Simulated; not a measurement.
Born–Oppenheimer molecular dynamics of C2H6FNSi (11 atoms, charge 0, multiplicity 1). It starts from a relaxed structure.

These are results of RKS r2SCAN-D4/STO-3G, not measurements.

```
ensemble                      : NVE (velocity Verlet)
time step                     : 2 fs
steps asked                   : 40
starting velocities drawn for : 1000 K
seed                          : 999499
```

First frame:

```xyz
11
Properties=species:S:1:pos:R:3
N 1.270 0.047 1.871
C 0.099 -0.009 1.262
F -1.033 0.628 1.721
C -0.104 -0.783 -0.050
Si -0.221 0.349 -1.559
H 1.092 0.666 2.734
H 0.746 -1.470 -0.158
H -1.022 -1.386 0.033
H -1.326 1.264 -1.390
H 1.007 1.096 -1.706
H -0.443 -0.459 -2.737
```

**Question.** What does the run give?

**Answer.** The run went to its last step.

```yaml
steps_done: 40
time_covered: 80 fs
mean_temperature_over_the_second_half: 514 K
spread_of_the_potential_energy_over_the_second_half: 11.9 meV per atom
mean_potential_energy_of_the_second_half_above_the_start: 64.3 meV per atom
```

The conserved energy wandered by up to 24.9 meV per atom (net 14.4 meV per atom), which is poor conservation. The temperature averaged 0.51 of the 1000 K drawn at the start: a run that starts near a minimum puts about half its kinetic energy into the potential. A step of 2 fs is long for free X–H stretches (periods near 10 fs) and can bias their spread and the temperature. A run of 0.08 ps of so small a system gives no equilibrium averages. Limits of this set-up: minimal basis.

**Question.** What happens to the structure?

**Answer.** The same pairs are bonded in the first frame and the last. Pairs count as bonded within 1.25 times the sum of covalent radii (0.12 Å more for H–H). The details hang on the random start.

**Question.** How do temperature and energy run in time?

**Answer.** 
```json
{"time (fs)": "0.0", "T (K)": "1000", "potential energy less start (eV)": "0.000", "conserved less start (meV/atom)": "0.00"}
{"time (fs)": "6.0", "T (K)": "478", "potential energy less start (eV)": "0.700", "conserved less start (meV/atom)": "8.43"}
{"time (fs)": "12.0", "T (K)": "415", "potential energy less start (eV)": "0.900", "conserved less start (meV/atom)": "19.90"}
{"time (fs)": "18.0", "T (K)": "570", "potential energy less start (eV)": "0.522", "conserved less start (meV/atom)": "1.94"}
{"time (fs)": "24.0", "T (K)": "450", "potential energy less start (eV)": "0.721", "conserved less start (meV/atom)": "7.41"}
{"time (fs)": "30.0", "T (K)": "539", "potential energy less start (eV)": "0.724", "conserved less start (meV/atom)": "17.06"}
{"time (fs)": "36.0", "T (K)": "523", "potential energy less start (eV)": "0.672", "conserved less start (meV/atom)": "10.59"}
{"time (fs)": "42.0", "T (K)": "674", "potential energy less start (eV)": "0.499", "conserved less start (meV/atom)": "10.90"}
{"time (fs)": "48.0", "T (K)": "516", "potential energy less start (eV)": "0.697", "conserved less start (meV/atom)": "12.17"}
{"time (fs)": "54.0", "T (K)": "492", "potential energy less start (eV)": "0.733", "conserved less start (meV/atom)": "12.96"}
{"time (fs)": "60.0", "T (K)": "472", "potential energy less start (eV)": "0.750", "conserved less start (meV/atom)": "12.28"}
{"time (fs)": "66.0", "T (K)": "395", "potential energy less start (eV)": "0.803", "conserved less start (meV/atom)": "8.98"}
{"time (fs)": "72.0", "T (K)": "619", "potential energy less start (eV)": "0.513", "conserved less start (meV/atom)": "6.32"}
{"time (fs)": "78.0", "T (K)": "420", "potential energy less start (eV)": "0.882", "conserved less start (meV/atom)": "18.91"}
```

The run took 76 s on 1 thread of Intel(R) Xeon(R) 6975P-C (Granite Rapids) (shared host), peak memory 0.13 GiB.
